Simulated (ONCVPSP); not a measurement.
## Scattering properties, ONCV potential for Ba

```
Element                 : barium (Ba)
Generator               : ONCVPSP 4.0.1
Type                    : optimised norm-conserving Vanderbilt (ONCV)
Functional              : PBEsol
Relativity              : scalar-relativistic
Frozen core             : [Kr] 4d10
Valence charge          : 10
Reference configuration : 5s2 5p6 6s1 (charge +1)
Partial waves           : 5s+6s: rc 2.45 bohr, ncon 3, nbas 7, qcut 4.3 1/bohr, 2 projectors; 5p: rc 2.60 bohr, ncon 4, nbas 7, qcut 6.4 1/bohr, 2 projectors, debl 2.2 Ha; d scattering state at 0.12 Ha: rc 2.60 bohr, ncon 5, nbas 9, qcut 3.2 1/bohr, 1 projector; f scattering state at 0.1 Ha: rc 2.00 bohr, ncon 4, nbas 9, qcut 5.1 1/bohr, 2 projectors, debl 3.7 Ha
Local potential         : polynomial inside 1.90 bohr (lpopt 5, dvloc0 0 Ha)
Core correction         : Teter function, fcfact 5.75, rcfact 1.05
```

In the d channel the program set the typed energies aside and used 0.050 Ha. In the f channel the program set the typed energies aside and used -0.143, 3.557 Ha.

The phase is arctan(r·R′/R) of the radial function R(r), unwrapped; energies in Ha, scanned from -3 to 5 Ha. A pole is an energy at which the radial function vanishes at the test radius. The pseudo phase is shifted by a multiple of π to meet the all-electron one at the reference energy, and phase errors are pseudo minus all-electron; the curves can meet again beyond the range given. Levels narrower than the energy grid can be missing from the lists of poles.

Task: For each channel, where are the poles, and over which energies does the pseudopotential scatter like the atom?

Result:

```tsv
channel	radius (bohr)	reference energy (Ha)	poles, all-electron	poles, pseudo	unbroken range about the reference energy with phases within 0.05 rad	phase error 1 Ha above the reference energy (rad)
s	2.49	-0.28	-1.17, 3.16	-1.17, 2.08, 3.60	below 1.8	-0.022
p	2.64	-0.90	-0.55, 3.24	-0.55, 3.21	below 4.5	-0.000
d	2.64	0.05	0.59, 4.50	0.58, 3.42	below 1.3	-0.019
f	2.03	-0.14	0.17, 4.09	0.17, 4.11	below 0.8	+0.052
```

Note: no bound ghost flagged; GHOST(+) flagged for s at 61.5 eV.

Phases in the f channel:

| E (Ha) | all-electron | pseudo |
| --- | --- | --- |
| -2.98 | 1.320 | 1.321 |
| -2.54 | 1.294 | 1.294 |
| -2.10 | 1.257 | 1.258 |
| -1.66 | 1.201 | 1.204 |
| -1.22 | 1.103 | 1.109 |
| -0.78 | 0.861 | 0.872 |
| -0.34 | -0.328 | -0.318 |
| 0.10 | -1.505 | -1.501 |
| 0.54 | -1.837 | -1.814 |
| 0.98 | -2.210 | -2.136 |
| 1.42 | -3.138 | -2.930 |
| 1.86 | -4.062 | -3.979 |
| 2.30 | -4.382 | -4.361 |
| 2.74 | -4.523 | -4.517 |
| 3.18 | -4.605 | -4.604 |
| 3.62 | -4.662 | -4.662 |
| 4.06 | -4.709 | -4.708 |
| 4.50 | -4.753 | -4.747 |
| 4.94 | -4.800 | -4.783 |

Run time: the ONCVPSP run behind this took 6.3 s of wall time on one thread (processor not recorded).
